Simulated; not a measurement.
Reactions of C3H5Ga, SMILES `C#[C][GaH][CH3]`.

Program: an electronic-structure code. Geometries: PBE0-D4/def2-TZVP. ΔE: electronic, gas phase. CCSD(T)/CBS is the MP2 limit (def2-TZVPP, def2-QZVPP) plus CCSD(T) − MP2 in def2-TZVPP, frozen cores. This one scheme is used for every species. DFT in def2-TZVPP. No spin–orbit coupling; open shells (•) take unrestricted orbitals. def2 core potentials past Kr. For Ga, Mg, Sn outer-core shells are correlated without core-valence functions, which leaves a few kJ/mol of doubt a bond. Scalar relativity is left out up to krypton. Each species was taken in one conformer, which may not be the lowest.

```tsv
reaction	PBE0-D4 (kcal/mol)	CCSD(T)/CBS(def2) (kcal/mol)
`C#[C][GaH][CH3]` + `N[SiH](N)O` → `CO[SiH](N)N` + `C#[C][GaH2]`	21.7	23.5
`C#[C][GaH][CH3]` + `C[CH2][SnH3]` → `[CH3][GaH2]` + `C#C[CH](C)[SnH3]`	12.1	14.9
`C#[C][GaH][CH3]` + `[NH2][Al]([Cl])[Cl]` → `[CH3][GaH][NH2]` + `C#[C][Al]([Cl])[Cl]`	6.4	5.8
`C#[C][GaH][CH3]` + `FCCl` → `C#[C][GaH][Cl]` + `CCF`	-38.0	-38.2
`C#[C][GaH][CH3]` + ethane → `C[CH2][GaH][CH3]` + acetylene	16.1	15.7
`C#[C][GaH][CH3]` + `[OH][MgH]` → `C[O][MgH]` + `C#[C][GaH2]`	21.8	24.0
`C#[C][GaH][CH3]` + `C=C=N` → `C#CN=C=C` + `[CH3][GaH2]`	22.3	28.4
`C#[C][GaH][CH3]` + `[OH]`• → `C#[C][Ga][CH3]`• + H₂O	-39.2	-38.9
`C#[C][GaH][CH3]` + `BCBC` → `BCBCC#C` + `[CH3][GaH2]`	8.8	17.8
`C#[C][GaH][CH3]` + `C=O` → `[CH3][GaH][CH]=O` + acetylene	15.5	16.4
```

Largest T1 diagnostic: 0.016, for `BCBCC#C`.

Wall times of runs on species here (2 to 14 atoms): PBE0-D4/def2-TZVPP single point (27 runs), 0.2 to 17 s each on 2 to 4 threads, plus one NVIDIA H100 GPU for 2 of the runs; PBE0-D4/def2-TZVP vibrational analysis (25 runs), 0.8 s to 4.9 min each on 2 to 4 threads. They ran on various AMD EPYC, Arm Neoverse and Intel Xeon processors (where recorded). Some hosts and some GPUs were shared, and the program was a development build.
